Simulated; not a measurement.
Polarisabilities and homonuclear dispersion coefficients (atomic units). Code: a radial shooting solver on a logarithmic mesh with Libxc functionals. Model: scalar-relativistic Kohn-Sham, LDA (Slater exchange, Perdew-Wang correlation), spin-polarised, spherical densities, finite nucleus; open shells are filled with parallel spins first (spin-orbit coupling, left out, can overturn this in heavy ions); Fermi nuclear charge, rms radius of each element as measured or else 0.836 A^(1/3) + 0.57 fm. Response by self-consistent Sternheimer equations with the Hartree and adiabatic LDA kernel, the relativistic mass of each level held fixed and spin-orbit coupling left out. For heavy and open-shell atoms this level of theory can miss by tens of per cent. "Uncoupled" leaves out the induced potential. Quadrupole and octupole values are given only where no p, d or f shell is open.

species      configuration  alpha1 (bohr^3)  alpha1, uncoupled  alpha2 (bohr^5)  alpha3 (bohr^7)       C6       C8  recommended alpha1
Cm3+              [Rn] 5f7            8.450              18.07                -                -    61.11        -                   -
Ra                [Rn] 7s2            218.4              377.9             6990           188400     4159   619100           246 +/- 4
Pa+           [Rn] 5f2 7s2            82.67              172.7                -                -     1097        -                   -
Re       [Xe] 4f14 5d5 6s2            58.93              119.6                -                -    683.3        -            62 +/- 3
Li2+                   1s1          0.06139            0.06116          0.02507          0.02637  0.01025  0.02380                   -

Recommended values: Schwerdtfeger and Nagle, table of static dipole polarisabilities (2023 update), measured or computed.

Timing: 5 timed runs behind this took 0.06 to 4.4 s of wall time each (median 1.9 s), on one thread (processor not recorded).
